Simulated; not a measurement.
C$_{3}$H$_{4}$N$_{2}$, charge -1, doublet (typed; the unrestricted solution is spin-contaminated), geometry from GFN2-xTB (a state made from the parent by changing its charge; the spin is typed, not shown lowest) (a gas-phase anion, which may not be bound at this level). Base run: MP2/3-21G.

The input:
Input:
```yaml
crystal:
  periodic: [false, false, false]
  atoms:
    - {symbol: C, position_ang: [-0.84652934, -0.79820206, -0.09033747]}
    - {symbol: C, position_ang: [-0.98675970, 0.56810509, -0.20046441]}
    - {symbol: N, position_ang: [0.30353582, 1.16944435, 0.00193029]}
    - {symbol: C, position_ang: [1.10396885, -0.00117219, 0.31192324]}
    - {symbol: N, position_ang: [0.41553358, -1.16883674, 0.17615163]}
    - {symbol: H, position_ang: [-1.63968728, -1.53536007, -0.17101545]}
    - {symbol: H, position_ang: [-1.83265158, 1.17121505, -0.49959039]}
    - {symbol: H, position_ang: [0.64061912, 1.70945800, -0.82541420]}
    - {symbol: H, position_ang: [2.17415517, 0.03804876, 0.12271830]}
basis:
  gaussian:
    orbitals: 3-21G.json
total_charge: -1
magnetization: {spin_polarized: true, initial_magnetization: 1}
correlation: {method: mp2}
```
The basis file holds 3-21G in the JSON format of the Basis Set Exchange.

Each row names what was changed in the base input (with any setting that the change needs).

| change | basis functions | E (Eh) | MP2 correlation (Eh) | core-seconds (rough) |
|---|---|---|---|---|
| base | 53 | -223.88279 | -0.46261 | 0.8 |
| basis = pcseg-0 | 53 | -224.51142 | -0.47434 | 0.7 |
| basis = pcseg-1 | 90 | -225.37373 | -0.72556 | 2 |
| basis = def2-SVP | 90 | -225.25172 | -0.71689 | 2 |
| basis = pc-1 | 90 | -225.37613 | -0.72520 | 2 |
| basis = 6-31G** | 95 | -225.42940 | -0.72528 | 2 |
| basis = 6-31+G* | 103 | -225.44133 | -0.71929 | 10 |
| basis = def2-SVPD | 132 | -225.31719 | -0.75884 | 8 |
| basis = 6-311++G** | 138 | -225.54888 | -0.74690 | 70 |
| basis = aug-cc-pVDZ | 151 | -225.51473 | -0.73097 | 40 |
| basis = 6-311+G(2d,p) | 159 | -225.57036 | -0.78647 | 70 |
| basis = cc-pVTZ | 206 | -225.67860 | -0.89110 | 8 |
| basis = def2-TZVPP | 211 | -225.68972 | -0.89025 | 20 |

Totals compare only among sets that treat the same electrons; sets with core potentials leave the core out.

A gas-phase anion may not be bound at this level; its values then depend on the basis.
